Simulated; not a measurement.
# Appearance energy of a fragment ion: C2H10Si2 → [SiH3]+ + C2H7Si + e⁻

Species: C2H10Si2 `CC[SiH2][SiH3]`, singlet; [SiH3]+ `[SiH3+]`, singlet; C2H7Si `CC[SiH2]`, doublet. 

Shapes, held fixed at every level: PBE0-D4/def2-TZVP. Flexible molecules stand in one conformer, not always the lowest. Programs: an electronic-structure code. Electronic energies: no zero-point or thermal term.

```csv
level,kind,ΔE (eV),core time (sum over the molecules)
HF/def2-SVP,Hartree–Fock,+10.07,–
SPW92/def2-TZVPP,LDA,+11.95,15 s
B3LYP-D4/def2-TZVPP,global hybrid,+11.49,49 s
PBE0-D4/def2-TZVPP,global hybrid,+11.57,35 s
wB97M-V/def2-TZVPP,range-separated hybrid,+11.46,2 min
wB97X-V/def2-TZVPP,range-separated hybrid,+11.56,84 s
B2PLYP/def2-TZVPP,double hybrid,+11.29,56 s
MP2/def2-TZVPP,perturbation theory,+11.32,–
```

MP2/def2-TZVPP gives ΔE = +11.32 eV; the levels span +10.07 to +11.95. The median of the levels is +11.47. No measured value is set beside it here. Open shells run unrestricted unless RO is named. The onset seen in experiment also holds zero-point changes and kinetic shifts. Core time is wall time times threads, on shared x86 and Arm servers, and rough.

Run times: 27 timed runs behind this (inputs of 4 to 14 atoms) needed 0.15 s to 3.1 min of wall time each (median 4.4 s), on 2 to 4 threads of AMD EPYC 7R13 or Arm Neoverse V1 (where recorded). Some hosts were shared, and the program was a development build.
